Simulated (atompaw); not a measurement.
## iron (Fe): PAW (atompaw) pseudisation with LDA (PW92), scalar-relativistic reference atom.

```json
{"Element": "iron (Fe)", "Generator": "atompaw 4.2.0.5", "Type": "PAW", "Functional": "LDA (PW92)", "Relativity": "scalar-relativistic", "Frozen core": "[Ar]", "Valence charge": "8", "Reference configuration": "3d6 4s0 4p0 (charge +2)", "Partial waves": "4s (bound, empty): rc 1.75 bohr; 4s channel at 0.45 Ry: rc 3.00 bohr; 4p (bound, empty): rc 3.00 bohr; 4p channel at -0.55 Ry: rc 3.00 bohr; 3d (bound): rc 1.60 bohr; 3d channel at 1.6 Ry: rc 1.60 bohr", "Local potential": "bessel scheme, radius 2.90 bohr", "Core correction": "smooth core density matched at 2.95 bohr", "Augmentation charge": "besselshape compensation charge, radius 2.65 bohr; PAW radius 3.00 bohr; waves and projectors: custom polynom gramschmidtortho"}
```

All-electron outer shells of the reference configuration (LDA (PW92), scalar-relativistic, ld1.x):

```json
{"shell": "3p", "level (eV)": "-78.48", "outermost node (bohr)": "0.30", "outermost maximum (bohr)": "0.72"}
{"shell": "3d", "level (eV)": "-26.04", "outermost node (bohr)": "–", "outermost maximum (bohr)": "0.71"}
{"shell": "4s", "level (eV)": "-20.36", "outermost node (bohr)": "1.00", "outermost maximum (bohr)": "2.15"}
{"shell": "4p", "level (eV)": "-14.32", "outermost node (bohr)": "1.08", "outermost maximum (bohr)": "2.53"}
```

Question: Is a potential produced?

Answer: No. atompaw 4.2.0.5 stopped with "atompaw: The overlap operator has at least one negative eigenvalue!": the overlap operator built from these waves and projectors is not positive definite.

Run time: the atompaw run behind this lasted 1.2 s of wall time on one thread (processor not recorded).
